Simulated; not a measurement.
C2H8FNSi (`C[SiH2]NCF`) at its PBE0-D4/def2-TZVP geometry, where that method's forces vanish. Total charge 0; spin multiplicity 1.

```xyz
13

C    -0.0220   -1.7783   -0.2009
Si    0.9599   -0.3769    0.5355
N     0.4288    1.1264   -0.1604
C    -0.9162    1.4690   -0.3608
F    -1.5804    1.8046    0.8302
H    -1.0738   -1.7272    0.0901
H     0.0393   -1.7793   -1.2913
H     0.3717   -2.7304    0.1642
H     0.8341   -0.4226    2.0204
H     2.4073   -0.4808    0.2081
H     1.0317    1.9265   -0.0403
H    -1.0111    2.3419   -1.0112
H    -1.4694    0.6270   -0.7836
```

Question: What forces (eV/Å) does r2SCAN-D4/def2-TZVPP give on these atoms? (Estimate.)

Answer: Computed: 
```
C1   0.012  0.009  0.013
Si2  0.032 -0.032  0.026
N3   0.161 -0.061  0.001
C4   0.013 -0.036 -0.396
F5  -0.194  0.091  0.360
H6   0.019 -0.011 -0.015
H7  -0.012 -0.008  0.021
H8  -0.020  0.013 -0.015
H9   0.003 -0.004 -0.018
H10 -0.027 -0.001  0.012
H11  0.014  0.045  0.003
H12 -0.002  0.006  0.003
H13  0.002 -0.011  0.004
```

Wall times of runs on this molecule (13 atoms): PBE0-D4/def2-TZVPP single point, 3.6 s; r2SCAN-D4/def2-TZVPP single point, 6 s; PBE0-D4/def2-TZVP relaxation, 48 s. They ran on 4 threads of Arm Neoverse V1. The hosts were shared with other jobs. The program was a development build.
